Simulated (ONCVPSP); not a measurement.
Pseudopotential generation for S: ONCV, LDA (Perdew-Wang 92), scalar-relativistic.

```
Element                 : S
Generator               : ONCVPSP 4.0.1
Type                    : optimised norm-conserving Vanderbilt (ONCV)
Functional              : LDA (Perdew-Wang 92)
Relativity              : scalar-relativistic
Frozen core             : [Ne]
Valence charge          : 6
Reference configuration : 3s2 3p4
Partial waves           : 3s: rc 1.00 bohr, ncon 4, nbas 8, qcut 8 1/bohr, 2 projectors, debl 3.1 Ha; 3p: rc 1.50 bohr, ncon 4, nbas 8, qcut 4.8 1/bohr, 2 projectors, debl 4 Ha; d scattering state at 0.47 Ha: rc 1.15 bohr, ncon 3, nbas 8, qcut 7.4 1/bohr, 1 projector
Local potential         : polynomial inside 0.95 bohr (lpopt 5, dvloc0 6 Ha)
Core correction         : Teter function, fcfact 2.25, rcfact 1.4
```

All-electron outer shells of the reference configuration (LDA (PZ), scalar-relativistic, ld1.x):

```
shell  level (eV)  outermost node (bohr)  outermost maximum (bohr)
   2s     -210.79                   0.13                      0.39
   2p     -156.52                      –                      0.33
   3s      -17.28                   0.60                      1.40
   3p       -7.11                   0.58                      1.59
```

Problem. Does the generator finish with these settings?

Solution. No. ONCVPSP 4.0.1 stopped with "optimize: ERROR ps0norm > uunorm, code will stop": the continuity conditions at rc already need more norm inside rc than the all-electron wave has, so norm conservation cannot be met. It happened in the s channel.

The ONCVPSP run behind this lasted 0.22 s of wall time on one thread (processor not recorded).
